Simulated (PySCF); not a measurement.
Compound: C4H14PSi (charge +1).
SMILES with atom numbers: `[CH3:1][C:2]([CH3:3])([CH3:4])[SiH2:5][PH3+:6]` (hydrogens: H7, H8, H9 on C1; H10, H11, H12 on C3; H13, H14, H15 on C4; H16, H17 on Si5; H18, H19, H20 on P6)

Theory: PBE0-D3(BJ)/def2-SVP geometry optimisation, gas phase (PySCF 2.14.0).

List the bond lengths, angles and torsions at this level.

```
                  bond  length (Å)   order
   C1–C2, C2–C3, C2–C4       1.534  single
                C2–Si5       1.885  single
                Si5–P6       2.333  single
C1–H7 and 8 like bonds       1.102  single
      Si5–H16, Si5–H17       1.488  single
P6–H18, P6–H19, P6–H20       1.412  single
```

Bonds in one row agree within 0.01 Å and their mean is given. Orders are formal, as drawn. A selection of angles:
```
      angle  degrees
   C2–C1–H7    109.4
   C2–C1–H8    112.4
   C2–C1–H9    112.6
   H7–C1–H8    107.2
   C1–C2–C3    111.2
   C1–C2–C4    110.4
  C1–C2–Si5    110.3
  C4–C2–Si5    104.0
 H13–C4–H14    108.5
  C2–Si5–P6    107.1
 C2–Si5–H16    116.9
 P6–Si5–H16     99.9
H16–Si5–H17    112.7
 Si5–P6–H18    114.2
 H18–P6–H19    104.1
```

Dihedral angles: C1–C2–Si5–P6 -62° (synclinal).

Si5 (SiH2 silicon) is distorted tetrahedral (angles from 99.9° to 116.9°). P6 (phosphorus bonded to Si and 3 H) is distorted tetrahedral (angles from 104.1° to 114.5°).

Point group: Cs (every atom within 0.08 Å of its image). No PBE0-D3(BJ)/def2-SVP frequencies stand behind this structure, so it isn't proved a minimum.

Timing: the PBE0-D3(BJ)/def2-SVP geometry optimisation behind this (20 atoms in its input) needed 51 s of wall time on one thread (processor not recorded).
